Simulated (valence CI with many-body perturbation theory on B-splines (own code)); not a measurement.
Hyperfine factors and g values of Ac³⁸⁺

Calculated by valence CI with perturbative core correlation (CI+MBPT): five valence electrons over a frozen Dirac-Fock core [Kr] 4d10, radial functions for each j: 7 s, 7 p, 7 d, 7 f, 4 g, 2 h, with the one-electron correlation potential Σ1 (screened to all orders), the two-electron term Σ2, the three-electron term Σ3, Breit, model QED; selected single and double excitations, second order for the rest, scaled by the run's own slope (own B-spline code, finite nucleus).

The last digits are not significant, and no measured levels were compared; by estimate large intervals hold to a few tenths of a per cent, small ones and those within an open d or f shell to about a per cent. Core correlation moves these levels by up to 8300 cm⁻¹, and in measured spectra 5 to 20 % of such shifts remained as error; rates that hang on mixing are uncertain with them. Among the levels kept, up to 630 cm⁻¹ of a level comes from second order outside the variational space, and about a tenth of that is noise between levels of different J, which matters for small intervals. Only levels of the ground parity were solved; by the run's estimate the other parity begins above the list, which can be wrong where configurations are misplaced.

A/g_I is the dipole constant over the nuclear g factor μ/I (μ in nuclear magnetons, uniformly magnetised nucleus), B/Q the quadrupole constant per barn. Both hold the static response of the core; the bare values leave it out. Large factors of s and p1/2 electrons are usually good to 5 to 10 %; those of open d and f shells near neutrality can be off by tens of per cent, and small factors of p3/2, d and f electrons come from cancelling terms and can be off by a factor of two or in sign, in half-filled shells by more. B is blank for J = 1/2, where it vanishes, and for nearly pure S terms. Energies count from the lowest level.

Levels are named by their leading jj configuration (3d3/2^4 stands for four electrons in 3d with j = 3/2), which in mixed levels can hold well under half, so a name can repeat and another be missing. Letters in brackets count levels of one name in rising energy.

| Level | E (cm⁻¹) | g | A/g_I (MHz) | A/g_I bare | B/Q (MHz/b) | B/Q bare |
| --- | --- | --- | --- | --- | --- | --- |
| (4f5/2^5) J=5/2 | 0.0 | 0.659 | 11300 | 10500 | -10000 | -9150 |
| (4f5/2^4 4f7/2) J=7/2 [a] | 60837 | 0.933 | 7640 | 7580 | -8400 | -7680 |
| (4f5/2^4 4f7/2) J=5/2 | 72557 | 0.934 | 8470 | 8510 | -5670 | -5110 |
| (4f5/2^4 4f7/2) J=3/2 [a] | 78152 | 0.866 | 10000 | 9970 | -2660 | -2360 |
| (4f5/2^4 4f7/2) J=1/2 | 87415 | -0.258 | 25300 | 22400 |  |  |
| (4f5/2^4 4f7/2) J=9/2 [a] | 93665 | 1.028 | 6900 | 7140 | -6210 | -5710 |
| (4f5/2^4 4f7/2) J=15/2 | 101270 | 1.005 | 7500 | 7720 | 1810 | 1430 |
| (4f5/2^4 4f7/2) J=11/2 [a] | 107810 | 1.044 | 7000 | 7330 | -3380 | -3160 |
| (4f5/2^4 4f7/2) J=7/2 [b] | 112390 | 1.174 | 5190 | 5840 | -125 | -157 |
| (4f5/2^4 4f7/2) J=13/2 | 113790 | 1.034 | 7200 | 7510 | -2370 | -2290 |
| (4f5/2^4 4f7/2) J=9/2 [b] | 131900 | 1.178 | 5330 | 6010 | 5750 | 5140 |
| (4f5/2^3 4f7/2^2) J=5/2 [a] | 146280 | 1.312 | 3510 | 4520 | -800 | -793 |
| (4f5/2^4 4f7/2) J=11/2 [b] | 151520 | 1.200 | 5250 | 6010 | 9160 | 8200 |
| (4f5/2^3 4f7/2^2) J=9/2 [a] | 158880 | 0.980 | 6830 | 6870 | -5200 | -4750 |
| (4f5/2^3 4f7/2^2) J=5/2 [b] | 159720 | 0.970 | 8160 | 8320 | -7450 | -6740 |
| (4f5/2^3 4f7/2^2) J=15/2 [a] | 163880 | 1.081 | 6400 | 6800 | -2670 | -2590 |
| (4f5/2^3 4f7/2^2) J=3/2 [a] | 165140 | 0.809 | 9440 | 9080 | 825 | 696 |
| (4f5/2^3 4f7/2^2) J=11/2 [a] | 167200 | 1.030 | 6600 | 6820 | -2930 | -2710 |
| (4f5/2^3 4f7/2^2) J=13/2 [a] | 169560 | 1.043 | 6620 | 6890 | -3940 | -3650 |
| (4f5/2^4 4f7/2) J=3/2 [b] | 171070 | 1.627 | -1090 | 699 | 3110 | 2780 |
| (4f5/2^3 4f7/2^2) J=1/2 | 175900 | 0.309 | 21300 | 20300 |  |  |
| (4f5/2^3 4f7/2^2) J=17/2 [a] | 180530 | 1.014 | 7020 | 7220 | 6920 | 6170 |
| (4f5/2^3 4f7/2^2) J=7/2 [a] | 181080 | 0.962 | 6970 | 6950 | -435 | -440 |
| (4f5/2^3 4f7/2^2) J=7/2 [b] | 187800 | 1.000 | 7590 | 7800 | -1060 | -909 |
| (4f5/2^3 4f7/2^2) J=9/2 [b] | 197030 | 1.040 | 6340 | 6570 | 5710 | 5120 |
| (4f5/2^3 4f7/2^2) J=15/2 [b] | 199010 | 1.000 | 7230 | 7400 | 809 | 718 |
| (4f5/2^3 4f7/2^2) J=9/2 [c] | 199430 | 1.034 | 6890 | 7160 | -959 | -899 |
| (4f5/2^3 4f7/2^2) J=19/2 | 201670 | 1.039 | 6860 | 7150 | 9710 | 8690 |
| (4f5/2^3 4f7/2^2) J=5/2 [c] | 203270 | 1.051 | 5920 | 6150 | 2200 | 2010 |
| (4f5/2^3 4f7/2^2) J=11/2 [b] | 205720 | 1.077 | 6420 | 6820 | 640 | 541 |
| (4f5/2^3 4f7/2^2) J=21/2 | 205990 | 1.047 | 6890 | 7210 | 12900 | 11500 |
| (4f5/2^3 4f7/2^2) J=13/2 [b] | 209320 | 0.972 | 7680 | 7790 | -3570 | -3180 |
| (4f5/2^3 4f7/2^2) J=17/2 [b] | 209370 | 1.006 | 7400 | 7620 | -286 | -258 |
| (4f5/2^3 4f7/2^2) J=3/2 [b] | 210510 | 1.360 | -829 | -119 | 5520 | 4980 |
| (4f5/2^3 4f7/2^2) J=13/2 [c] | 213240 | 1.061 | 6780 | 7150 | 2480 | 2180 |
| (4f5/2^3 4f7/2^2) J=5/2 [d] | 215220 | 0.887 | 9270 | 9210 | 4000 | 3590 |
| (4f5/2^3 4f7/2^2) J=7/2 [c] | 215420 | 1.384 | 2530 | 3730 | 5300 | 4730 |
| (4f5/2^3 4f7/2^2) J=9/2 [d] | 221730 | 1.082 | 6380 | 6790 | 1160 | 1040 |
| (4f5/2^3 4f7/2^2) J=11/2 [c] | 223440 | 1.046 | 6490 | 6760 | 9860 | 8870 |
| (4f5/2^3 4f7/2^2) J=15/2 [c] | 229420 | 1.094 | 6090 | 6520 | 3590 | 3140 |

Take the isotope of mass number 227, with I = 3/2, μ = 1.1 μN and Q = 1.74 b. What is the hyperfine structure of (4f5/2^4 4f7/2) J=7/2 [a]?

From the table A = 5600 MHz, B = -14600 MHz. Shifts from the centre of gravity in MHz: F = 2: -45600, F = 3: -18400, F = 4: 8180, F = 5: 25800.

Run time: the calculation behind this took 9.5 min of wall time on one thread of Intel Xeon at 2.3 GHz. The host was shared with other jobs, which can slow a run.
